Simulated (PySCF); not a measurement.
**Assigning NMR signals**

Mapped SMILES: `[F:1][CH:2]([F:3])[O:4]/[CH:5]=[CH:6]/[C:7]([F:8])([F:9])[F:10]`. Hydrogens are named by the atom that carries them.

Computed data (PySCF 2.14.0 with density-fitted response routines): GFN2-xTB geometry, σ from GIAO-PBE0/pcSseg-1. Averaged over atoms made equivalent by symmetry, fast rotation or ring inversion, in vacuum, non-relativistic, a single conformation.

Shifts are taken against calculated references (same method and geometry level): ¹³C (σref 186.93) and ¹H (σref 31.72) vs TMS.

Question: Assign these signals to the numbered atoms. ¹³C{¹H} NMR (computed): δ 154.9, 132.1, 121.9, 105.6.

Answer: 
```tsv
δ (ppm)	atoms	environment	reason
154.9	C5	alkene carbon bearing oxygen	an sp2 carbon further deshielded by the attached heteroatom
132.1	C7	CF3 carbon	3 electronegative neighbours deshield it
121.9	C2	sp3 CH bonded to 2 F and O	3 electronegative neighbours deshield it
105.6	C6	β carbon of an enol-ether or enamine type C=C	the O or N lone pair pushes π density onto this β carbon and shields it
```

Question: Assign these signals to the numbered atoms. ¹H NMR (500 MHz, computed): δ 7.23 (m, 1H), 6.71 (m, 1H), 5.19 (m, 1H).

Answer: 
| δ (ppm) | atoms | environment | reason |
| --- | --- | --- | --- |
| 7.23 | H(C5) | hydrogen on an alkene carbon bearing oxygen | olefinic region |
| 6.71 | H(C2) | hydrogen on an sp3 CH bonded to 2 F and O | its carbon carries F and O, an electronegative neighbour |
| 5.19 | H(C6) | hydrogen on a β carbon of an enol-ether or enamine type C=C | a vinylic proton, deshielded by the sp2 carbon and the C=C anisotropy |

Splittings by ¹⁹F in the carbon and heteronuclear signals aren't shown, as no couplings were computed. Shifts are as computed. Against solution values, carbons near 30 ppm lie about +3 ppm off and those near 130 ppm about +5 ppm. Of 1309 compounds with measured shifts, 239 miss one by over three times the rms of a fit or turn the order of signals round; such compounds aren't used in these exercises. No couplings were computed; multiplicities are counted from neighbouring protons, with m where these are inequivalent, close in shift, in a saturated or five-membered ring or joined by F or P, and br s for small geminal =CH2 splittings.

Run time: the PBE0/pcSseg-1 NMR shielding run behind this (13 atoms in its input) took 48 s of wall time on one thread of Arm Neoverse N1, with a peak memory of 0.81 GiB. The host was shared, so the time is rough.
